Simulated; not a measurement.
Reactions of C2H6FNSi (`FCC=N[SiH3]`).

Isolated molecules relaxed with PBE0-D4/def2-TZVP; ΔE leaves out vibrations. CCSD(T)/CBS is the MP2 limit (def2-TZVPP, def2-QZVPP) plus CCSD(T) − MP2 in def2-TZVPP, frozen cores. This one scheme is used for every species. Double bonds are as drawn, so ΔE can hold a change between cis and trans. Functionals use def2-TZVPP. For As, Ga, Ge outer-core shells are correlated without core-valence functions, which leaves a few kJ/mol of doubt a bond. Scalar relativity is left out up to krypton. One conformer a species, not always the lowest.

```tsv
reaction	PBE0-D4 (kJ/mol)	CCSD/CBS(def2) (kJ/mol)	PBE-D4 (kJ/mol)	HF/CBS(def2) (kJ/mol)	CCSD(T)/CBS(def2) (kJ/mol)
`FC/C=N\[SiH3]` + `NBO` → `NBO[SiH3]` + `N=CCF`	-58	-67	-54	-77	-65
`FC/C=N\[SiH3]` + HCl → `[SiH3]/N=C/Cl` + fluoromethane	2	9	-4	6	6
`FC/C=N\[SiH3]` + `[SH][GeH3]` → `[SiH3][S][GeH3]` + `N=CCF`	-42	-38	-41	-28	-40
`FC/C=N\[SiH3]` + `C[AsH]C` → `C[As](C)[SiH3]` + `N=CCF`	-10	-2	-13	17	-4
`FC/C=N\[SiH3]` → `C[C@@H]1N[Si@@H]1F`	-172	-173	-165	-135	-173
`FC/C=N\[SiH3]` + `[SiH3]C#CS` → `[SiH3]C#CS[SiH3]` + `N=CCF`	-40	-35	-40	-27	-37
`FC/C=N\[SiH3]` + `[SiH3]S[SiH2]S` → `[SiH3]S[SiH2]S[SiH3]` + `N=CCF`	-51	-44	-49	-29	-47
`FC/C=N\[SiH3]` → `C=C(F)[SiH2]N`	-69	-74	-68	-59	-74
`FC/C=N\[SiH3]` + `[NH2][GaH2]` → `[NH2][GaH][SiH3]` + `N=CCF`	-5	3	-8	21	2
```

Largest T1 diagnostic: 0.015, for `[NH2][GaH][SiH3]`.

Wall-clock times of runs on species here (2 to 13 atoms): PBE-D4/def2-TZVPP single point (19 runs), 0.25 to 3.6 s each on 2 to 4 threads, plus one NVIDIA H100 GPU for one of the runs; PBE0-D4/def2-TZVP vibrational analysis (14 runs), 1.5 s to 3.1 min each on 2 to 4 threads. They ran on various AMD EPYC, Arm Neoverse and Intel Xeon processors (where recorded). Some hosts and some GPUs were shared with other jobs. The program was a development build.
